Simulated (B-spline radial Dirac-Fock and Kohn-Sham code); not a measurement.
## Th: non-radiative channels of the 4f5/2 vacancy

System: the free thorium atom, configuration [Rn] 5f2 6d2 (not the ground configuration).

Level of theory: independent-particle rates on relativistic LDA orbitals of the hole state (multipoles up to L = 3, Coulomb Auger matrix elements, transition energies from Dirac-Fock); a radial B-spline solver. Kinetic energies are configuration averages from the vacuum level; the two-hole energies are estimated from single-hole states.

```
transition  kinetic energy (eV)  width (meV)  share (%)
   N6-N7O7                 0.83         3.95        2.0
   N6-O2O4                 5.56         9.15        4.6
   N6-O2O5                10.29         7.98        4.1
   N6-O1P3                19.70         1.79        0.9
   N6-O1O6                37.43         6.93        3.5
   N6-O3O4                50.00         20.4       10.4
   N6-O2P1                54.65         5.63        2.9
   N6-O3O5                58.07         15.8        8.0
   N6-O2P2                74.40         2.88        1.5
   N6-O2P3                81.94         5.24        2.7
   N6-O2O6                99.96         7.29        3.7
   N6-O3P1                100.7         2.79        1.4
   N6-O3P2                120.0         2.11        1.1
   N6-O4O4                144.7         11.6        5.9
   N6-O3O6                145.9         11.7        6.0
   N6-O4O5                151.3         18.0        9.2
   N6-O5O5                158.4         2.89        1.5
   N6-O4P2                214.3         4.80        2.4
   N6-O5P2                220.9         3.78        1.9
   N6-O4P3                221.9         3.29        1.7
   N6-O5P3                228.7         1.72        0.9
   N6-O4O7                240.7         2.78        1.4
   N6-O4O6                240.7         11.3        5.7
   N6-O5O6                247.0         15.2        7.7
```

The listed channels hold 91 % of the non-radiative rate. Summed by principal shells, of 0.197 eV in all: NOO 73.9 %, NOP 22.9 %, NNO 2.0 %, NNP 0.8 %, NPP 0.4 %.

Values without a named source are computed, but for edge energies of neutral atoms, which are taken from tables.
